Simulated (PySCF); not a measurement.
# Radial density of Po²⁺ (polonium, charge +2)

UHF, [Xe] 4f14 5d10 6s2 6p2, high-spin 3P determinant. Computed with PySCF 2.14 in aug-cc-pwCVTZ-DK3 with one added diffuse shell each of s, d, f type (12s10p9d6f1g, 138 functions), with the spin-free X2C one-electron Hamiltonian (Gaussian nucleus).

| r (bohr) | 4πr²ρ (e/bohr) | 4πr²(ρα − ρβ) |
| --- | --- | --- |
| 0.0147 | 110.1 | 0.0101 |
| 0.0247 | 110.1 | 0.0238 |
| 0.0416 | 156.7 | 0.0191 |
| 0.0699 | 134.1 | -0.0102 |
| 0.118 | 145.9 | 0.0376 |
| 0.198 | 102.0 | -0.0022 |
| 0.333 | 103.2 | 0.0654 |
| 0.560 | 44.10 | 0.0886 |
| 0.942 | 24.31 | -0.0032 |
| 1.58 | 7.137 | 0.5911 |
| 2.66 | 1.665 | 0.9314 |
| 4.48 | 0.09284 | 0.0792 |
| 7.54 | 0.0002773 | 0.0003 |

Densities and radii are taken from the X2C orbitals without a picture-change correction, which distorts them close to the nucleus.

Spin-orbit coupling is strong in this species (close to jj coupling), so the high-spin LS determinant is a model state, not a physical level.

(1) Where is the radial spin density 4πr²(ρα − ρβ) most negative, and why is it negative at all?

## Answers

(1) Around r = 0.0699 bohr, down to -0.0102 e/bohr: exchange with the open shell polarises the paired shells in an unrestricted calculation.
